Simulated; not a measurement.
Reaction (cleavage of the Si–Ge bond): `C#[C][GeH2][SiH3]` + `OC(F)F` → `FC(F)O[SiH3]` + `C#[C][GeH3]`

Isolated molecules relaxed with PBE0-D4/def2-TZVP; ΔE leaves out vibrations. CCSD(T)/CBS adds triple-zeta CCSD(T) − MP2 to the extrapolated MP2 energy (def2 sets, frozen cores). DFT in def2-TZVPP. B3LYP here is the variant with VWN-RPA as its local correlation; programs differ in this. For Ge outer-core shells are correlated without core-valence functions, which leaves a few kJ/mol of doubt a bond. Scalar relativity is left out up to krypton. One conformer a species, not always the lowest.

(1) Is it downhill or uphill in electronic energy at CCSD(T)/CBS, and by how much? (An estimate is asked.)

(2) What do these levels give: PBE0-D4, B3LYP-D4, r2SCAN, HF/def2-TZVPP, CCSD/def2-TZVPP, HF/CBS(def2)? (An estimate is asked.)

Largest T1 diagnostic among the species: 0.013.

## Answers

(1) The program gave: Downhill: ΔE = -14.7 kcal/mol.

(2) The calculation gave: PBE0-D4 -11.0, B3LYP-D4 -14.6, r2SCAN -13.8, HF/def2-TZVPP -19.9, CCSD/def2-TZVPP -15.3, HF/CBS(def2) -20.6 kcal/mol.

In def2-TZVPP, CCSD(T) changes the Hartree–Fock value by +5.2 kcal/mol (the triples alone add +0.6 kcal/mol) and MP2 changes it by +4.3 kcal/mol. From PBE to PBE0 (25 % exact exchange), in def2-TZVPP and without D4, ΔE moves by −1.3 kcal/mol.

Wall-clock times of runs on species here (6 to 10 atoms): PBE0-D4/def2-TZVPP single point (4 runs), 1.4 to 4.9 s each; PBE0-D4/def2-TZVP vibrational analysis (3 runs), 39 s to 3.5 min each. They ran on 2 to 4 threads of Arm Neoverse V1 or Intel Xeon at 2.5 GHz (where recorded). Some hosts were shared with other jobs. The program was a development build.
